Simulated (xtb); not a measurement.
C8H14Pt, charge +1, doublet, from a rough starting geometry (GFN-xTB shapes and energies of metal compounds can be far from the true ones) (the multiplicity is a formal guess); GFN2-xTB in xtb 6.7.1.

Here is a job for xtb.
```
$ xtb mol.xyz --gfn 2 --chrg 1 --uhf 1 --opt vtight --json

# file mol.xyz
23

Pt     0.14551398     0.03235938    -0.01880686
C     -1.38931675    -1.54961726     0.38514841
C     -1.36848907    -1.39328735    -1.05616290
C     -1.85923771    -0.01733404    -1.19333948
C     -2.07021395     0.56430659     0.12734961
C     -1.85266232    -0.48148571     1.05163522
H     -1.26000650    -2.61005236     0.80178600
H     -1.25093558    -2.07271450    -1.78553265
H     -2.13203706     0.49924678    -2.06434420
H     -2.59964610     1.42743783     0.25560561
H     -2.03821833    -0.43635833     2.13317305
C      0.94580590     1.20177348     1.48329856
H      0.84250629     0.64486237     2.49376769
H      0.42156951     2.17499333     1.54829235
H      2.01984121     1.52693832     1.43067255
C      1.14277776     1.22231690    -1.33529816
H      0.55924784     2.20745286    -1.34427432
H      1.09484027     0.76485388    -2.29046121
H      2.20755335     1.47574929    -1.13268768
C      1.88303476    -1.11489536     0.13629922
H      1.81230139    -1.77232077    -0.77071189
H      1.76286995    -1.73631549     1.03421228
H      2.83937446    -0.54902922     0.16337663
```

The log (banner, timings and long lists left out):

```
   ID    Z sym.   atoms
    1   78 Pt     1
    2    6 C      2-6, 12, 16, 20
    3    1 H      7-11, 13-15, 17-19, 21-23

           -------------------------------------------------
          |                Calculation Setup                |
           -------------------------------------------------

molecular fragmentation (1/2 indicates fragments):
11111111111111111112222
# atoms in fragment 1/2:    19     4
 fragment masses (1/2) :      290.25       15.03
CMA distance (Bohr)    :   4.586
constraining FC (au)   :  0.0500

           -------------------------------------------------
          |                 G F N 2 - x T B                 |
           -------------------------------------------------

          ...................................................
          :                      SETUP                      :
          :.................................................:
          :  # basis functions                  56          :
          :  # atomic orbitals                  55          :
          :  # shells                           33          :
          :  # electrons                        55          :
          :  max. iterations                   250          :
          :  Hamiltonian                  GFN2-xTB          :
          :  restarted?                      false          :
          :  GBSA solvation                  false          :
          :  PC potential                    false          :
          :  electronic temp.          300.0000000     K    :
          :  accuracy                    1.0000000          :
          :  -> integral cutoff          0.2500000E+02      :
          :  -> integral neglect         0.1000000E-07      :
          :  -> SCF convergence          0.1000000E-05 Eh   :
          :  -> wf. convergence          0.1000000E-03 e    :
          :  Broyden damping             0.4000000          :
          :  net charge                          1          :
          :  unpaired electrons                  1          :
          ...................................................

 iter      E             dE          RMSdq      gap      omega  full diag
   1    -28.5507262 -0.285507E+02  0.537E+00    2.96       0.0  T
   2    -28.6099221 -0.591959E-01  0.275E+00    3.36       1.0  T
   3    -28.6369963 -0.270742E-01  0.234E+00    3.20       1.0  T
   4    -28.6521310 -0.151347E-01  0.105E+00    3.56       1.0  T
   5    -28.6626847 -0.105538E-01  0.531E-01    3.47       1.0  T
   6    -28.6635630 -0.878250E-03  0.216E-01    3.46       1.0  T
   7    -28.6635035  0.594924E-04  0.176E-01    3.51       1.0  T
   8    -28.6637619 -0.258418E-03  0.883E-02    3.49       1.0  T
   9    -28.6637755 -0.135601E-04  0.416E-02    3.50       1.0  T
  10    -28.6637863 -0.108425E-04  0.221E-02    3.50       1.0  T
  11    -28.6637872 -0.914858E-06  0.157E-02    3.50       1.3  T
  12    -28.6637894 -0.218948E-05  0.509E-03    3.50       4.1  T
  13    -28.6637895 -0.472250E-07  0.186E-03    3.50      11.2  T
  14    -28.6637895 -0.227288E-07  0.782E-04    3.50      26.6  T
  15    -28.6637895 -0.540088E-08  0.375E-04    3.50      55.6  T

   *** convergence criteria satisfied after 15 iterations ***

         :::::::::::::::::::::::::::::::::::::::::::::::::::::
         ::                     SUMMARY                     ::
         :::::::::::::::::::::::::::::::::::::::::::::::::::::
         :: total energy             -28.268038200354 Eh    ::
         :: gradient norm              0.214659711606 Eh/a0 ::
         :: HOMO-LUMO gap              3.496221421195 eV    ::
         ::.................................................::
         :: SCC energy               -28.663584809642 Eh    ::
         :: -> isotropic ES            0.076016152380 Eh    ::
         :: -> anisotropic ES         -0.012679348894 Eh    ::
         :: -> anisotropic XC          0.011097687744 Eh    ::
         :: -> dispersion             -0.018468915559 Eh    ::
         :: repulsion energy           0.395546609287 Eh    ::
         :: add. restraining           0.000000000000 Eh    ::
         :: total charge               1.000000000000 e     ::
         :::::::::::::::::::::::::::::::::::::::::::::::::::::

      -----------------------------------------------------------
     |                   =====================                   |
     |                        A N C O P T                        |
     |                   =====================                   |
     |               Approximate Normal Coordinate               |
     |                Rational Function Optimizer                |
      -----------------------------------------------------------
      -----------------------------------------------------------
     |                   =====================                   |
     |                        A N C O P T                        |
     |                   =====================                   |
     |               Approximate Normal Coordinate               |
     |                Rational Function Optimizer                |
      -----------------------------------------------------------

          ...................................................
          :                      SETUP                      :
          :.................................................:
          :   optimization level         verytight          :
          :   max. optcycles                   460          :
          :   ANC micro-cycles                  20          :
          :   degrees of freedom                63          :
          :.................................................:
          :   RF solver                   davidson          :
          :   write xtbopt.log                true          :
          :   linear?                        false          :
          :   energy convergence         0.1000000E-06 Eh   :
          :   grad. convergence          0.2000000E-03 Eh/α :
[...]
 * total energy  :   -28.2998195 Eh     change       -0.2184496E-06 Eh
 * total energy  :   -28.2998197 Eh     change       -0.2231308E-06 Eh
 * total energy  :   -28.2998200 Eh     change       -0.2373152E-06 Eh
 * total energy  :   -28.2998202 Eh     change       -0.2518336E-06 Eh
 * total energy  :   -28.2998205 Eh     change       -0.2511818E-06 Eh
 * total energy  :   -28.2998207 Eh     change       -0.2328450E-06 Eh
 * total energy  :   -28.2998209 Eh     change       -0.1803770E-06 Eh
 * total energy  :   -28.2998210 Eh     change       -0.1402259E-06 Eh
 * total energy  :   -28.2998212 Eh     change       -0.1233271E-06 Eh
 * total energy  :   -28.2998213 Eh     change       -0.1039643E-06 Eh
 * total energy  :   -28.2998214 Eh     change       -0.1021032E-06 Eh
 * total energy  :   -28.2998215 Eh     change       -0.9954424E-07 Eh
   *** GEOMETRY OPTIMIZATION CONVERGED AFTER 40 ITERATIONS ***
         :: total energy             -28.299821466741 Eh    ::
[...]
        25        2.0000           -0.5691149             -15.4864
        26        2.0000           -0.5633353             -15.3291
        27        1.9969           -0.5519552             -15.0195
        28        1.0031           -0.5409929             -14.7212 (HOMO)
        29                         -0.4210792             -11.4581 (LUMO)
        30                         -0.4175660             -11.3626
        31                         -0.3432122              -9.3393
        32                         -0.3424951              -9.3198
        33                         -0.0567158              -1.5433
        34                         -0.0523671              -1.4250
        35                         -0.0428919              -1.1671
        36                         -0.0078629              -0.2140
        37                         -0.0035449              -0.0965
        38                          0.0004673               0.0127
        39                          0.0247668               0.6739
       ...                                ...                  ...
        55                          2.1049758              57.2793
      -------------------------------------------------------------
                  HL-Gap            0.1199137 Eh            3.2630 eV
             Fermi-level           -0.5137551 Eh          -13.9800 eV

     #   Z          covCN         q      C6AA      α(0)
     1  78 Pt       6.219    -0.077   367.652    33.617
     2   6 C        3.722     0.006    20.592     6.480
     3   6 C        3.710    -0.003    20.771     6.513
     4   6 C        3.677    -0.009    20.968     6.560
     5   6 C        3.709     0.016    20.439     6.462
     6   6 C        3.655    -0.015    21.146     6.602
     7   1 H        0.926     0.089     1.889     2.149
     8   1 H        0.926     0.086     1.917     2.165
     9   1 H        0.926     0.081     1.964     2.192
    10   1 H        0.926     0.082     1.955     2.187
    11   1 H        0.926     0.082     1.956     2.187
    12   6 C        3.687    -0.118    22.982     6.862
    13   1 H        0.924     0.109     1.706     2.042
    14   1 H        0.924     0.114     1.664     2.017
    15   1 H        0.925     0.108     1.717     2.049
    16   6 C        3.687    -0.118    22.980     6.862
    17   1 H        0.924     0.113     1.668     2.020
    18   1 H        0.924     0.110     1.699     2.039
    19   1 H        0.925     0.107     1.726     2.055
    20   6 C        3.679    -0.113    22.904     6.855
    21   1 H        0.924     0.117     1.640     2.002
    22   1 H        0.924     0.116     1.643     2.004
    23   1 H        0.925     0.118     1.630     1.996

 Mol. C6AA /au·bohr⁶  :       5590.277775
 Mol. C8AA /au·bohr⁸  :     210546.836551
 Mol. α(0) /au        :        115.918057

Wiberg/Mayer (AO) data.
largest (>0.10) Wiberg bond orders for each atom

 ---------------------------------------------------------------------------
     #   Z sym  total        # sym  WBO       # sym  WBO       # sym  WBO
 ---------------------------------------------------------------------------
     1  78 Pt   4.948 --    16 C    0.979    12 C    0.974    20 C    0.951
                             2 C    0.362     5 C    0.347     3 C    0.318
                             4 C    0.242     6 C    0.223
     2   6 C    3.963 --     6 C    1.362     3 C    1.129     7 H    0.949
                             1 Pt   0.362
     3   6 C    3.974 --     4 C    1.411     2 C    1.129     8 H    0.950
                             1 Pt   0.318
     4   6 C    3.986 --     3 C    1.411     5 C    1.204     9 H    0.953
                             1 Pt   0.242
     5   6 C    3.932 --     6 C    1.263     4 C    1.204    10 H    0.953
                             1 Pt   0.347
     6   6 C    3.986 --     2 C    1.362     5 C    1.263    11 H    0.953
                             1 Pt   0.223
     7   1 H    0.992 --     2 C    0.949
     8   1 H    0.992 --     3 C    0.950
     9   1 H    0.993 --     4 C    0.953
    10   1 H    0.993 --     5 C    0.953
    11   1 H    0.993 --     6 C    0.953
    12   6 C    3.986 --     1 Pt   0.974    15 H    0.946    13 H    0.923
                            14 H    0.892
    13   1 H    0.988 --    12 C    0.923
    14   1 H    0.986 --    12 C    0.892
    15   1 H    0.988 --    12 C    0.946
    16   6 C    3.987 --     1 Pt   0.979    19 H    0.946    18 H    0.921
                            17 H    0.892
    17   1 H    0.987 --    16 C    0.892
    18   1 H    0.988 --    16 C    0.921
    19   1 H    0.988 --    16 C    0.946
    20   6 C    3.976 --     1 Pt   0.951    23 H    0.946    22 H    0.920
                            21 H    0.915
    21   1 H    0.986 --    20 C    0.915
    22   1 H    0.986 --    20 C    0.920
    23   1 H    0.986 --    20 C    0.946
 ---------------------------------------------------------------------------

Topologies differ in total number of bonds
Writing topology from bond orders to xtbtopo.mol

molecular dipole:
                 x           y           z       tot (Debye)
 q only:        0.548       0.059       0.051
   full:       -0.687      -0.012      -0.046       1.749
molecular quadrupole (traceless):
                xx          xy          yy          xz          yz          zz
 q only:        2.932       1.148      -1.212       0.327       0.023      -1.720
  q+dip:       -0.007      -0.859       0.192      -0.022      -0.106      -0.185
   full:        1.492       0.216      -0.190       0.161      -0.031      -1.301

optimized geometry written to: xtbopt.xyz

           -------------------------------------------------
          | TOTAL ENERGY              -28.299821466741 Eh   |
          | GRADIENT NORM               0.000035756477 Eh/α |
          | HOMO-LUMO GAP               3.263016852643 eV   |
           -------------------------------------------------
```
